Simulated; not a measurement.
All-electron atom: the francium ion Fr10+ in [Xe] 4f14 5d9. Calculated with a radial shooting solver on a logarithmic mesh with Libxc functionals: Dirac Kohn-Sham, BLYP, spin-unpolarised, spherical densities, finite nucleus; open shells fill j = l - 1/2 first; Fermi nuclear charge, rms radius 5.6951 fm.

Unscreened Slater integrals over Kohn-Sham orbitals (eV). Large and small components are both included. Empty in this configuration: 6s1/2.

| integral | value |
|---|---|
| F0(5d5/2,5d5/2) | 24.605 |
| F2(5d5/2,5d5/2) | 13.144 |
| F4(5d5/2,5d5/2) | 8.9634 |
| F0(5d5/2,5d3/2) | 24.919 |
| F2(5d5/2,5d3/2) | 13.293 |
| G2(5d5/2,5d3/2) | 13.263 |
| G4(5d5/2,5d3/2) | 9.0453 |
| F0(5d5/2,5p3/2) | 26.302 |
| F2(5d5/2,5p3/2) | 13.852 |
| G1(5d5/2,5p3/2) | 17.331 |
| G3(5d5/2,5p3/2) | 10.944 |
| F0(5d5/2,5p1/2) | 27.212 |
| G3(5d5/2,5p1/2) | 10.149 |
| F0(5d5/2,6s1/2) | 18.602 |
| G2(5d5/2,6s1/2) | 3.6436 |
| F0(5d3/2,5d3/2) | 25.250 |
| F2(5d3/2,5d3/2) | 13.472 |
| F0(5d3/2,5p3/2) | 26.709 |
| F2(5d3/2,5p3/2) | 14.159 |
| G1(5d3/2,5p3/2) | 17.887 |
| G3(5d3/2,5p3/2) | 11.300 |
| F0(5d3/2,5p1/2) | 27.682 |
| G1(5d3/2,5p1/2) | 16.959 |
| F0(5d3/2,6s1/2) | 18.710 |
| G2(5d3/2,6s1/2) | 3.3588 |
| F0(5p3/2,5p3/2) | 28.520 |
| F2(5p3/2,5p3/2) | 15.440 |
| F0(5p3/2,5p1/2) | 29.779 |
| G2(5p3/2,5p1/2) | 15.449 |
| F0(5p3/2,6s1/2) | 19.181 |
| G1(5p3/2,6s1/2) | 2.0243 |
| F0(5p1/2,5p1/2) | 31.313 |
| F0(5p1/2,6s1/2) | 19.499 |
| G1(5p1/2,6s1/2) | 1.6610 |
| F0(6s1/2,6s1/2) | 16.142 |

Run time: the run behind this took 0.21 s of wall time on one thread (processor not recorded).
